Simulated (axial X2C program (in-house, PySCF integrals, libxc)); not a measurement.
## Worked dissociation energy of SgB: CCSD, without spin–orbit coupling

Computed with an in-house relativistic program for diatomic molecules. Spin-free means the one-electron spin-free X2C Hamiltonian. Basis: Sg dyall-cv3z [15s16p12d9f4g], B dyall-v3z [7s6p2d1f] (cores contracted in-house); Gaussian nuclei, density fitting, unrestricted open shells. Masses: Sg 269 u (mass number), B 11.009 u.

Molecular state: M_S = 5/2, Λ = 0 (beyond evenly filled blocks: σα, π+α, π-α, δ+α, δ-α).

Correlated methods: 9 electrons correlated (number of frozen shells: Sg 6 s, 5 p, 3 d, 2 f; B 1 s), 321 virtual spin orbitals or spinors in MP2, 89 natural virtuals in coupled cluster.

```
E(Sg) (2M_S = 4, M_L = 0) : -40521.467170 hartree
E(B) (2M_S = 1, M_L = 0)  : -24.605281 hartree
E(SgB) at Re              : -40546.167497 hartree
ωe                        : 617.4 cm⁻¹
ωexe                      : 3.44 cm⁻¹
```

(1) Work out De and D0.

Occupations by symmetry block were frozen at the best pattern of an incomplete PBE0 search. Dissociation energies refer to the lowest single-determinant-based atoms at the same level and basis. CCSD ran in a truncated set of natural virtual spinors with an MP2 remainder; without triples it tends to underbind. PBE0 can misorder states that lie within some tenths of an eV, so this need not be the ground state of the molecule. The nearest other spin-free determinant of the search, M_S = 3/2, Λ = 3, lies 0.06 eV up at the distance of the search. The determinant is spin-polarised beyond a pure state at some levels (its spin-free form has ⟨S²⟩ too high), which makes Re and μ there less reliable. The T1 diagnostic is large, a sign of multireference character. With the outer-core shells frozen, correlated bond lengths of heavy atoms tend to come out a few hundredths of an ångström too long. With spin–orbit coupling the lowest determinant has another configuration, so this spin-free state is a model.

Each atomic determinant is the lowest at this level and need not be a pure term. Totals compare only within one Hamiltonian and basis.

## Answers

(1) De = -40521.467170 + (-24.605281) − (-40546.167497) = 0.09505 hartree = 2.586 eV. The zero-point energy is ωe/2 − ωexe/4 = 308 cm⁻¹ = 0.038 eV, so D0 = 2.548 eV.

Time and hardware: the calculation behind this (2 atoms in its input) needed 32 s of wall time on one thread (processor not recorded).
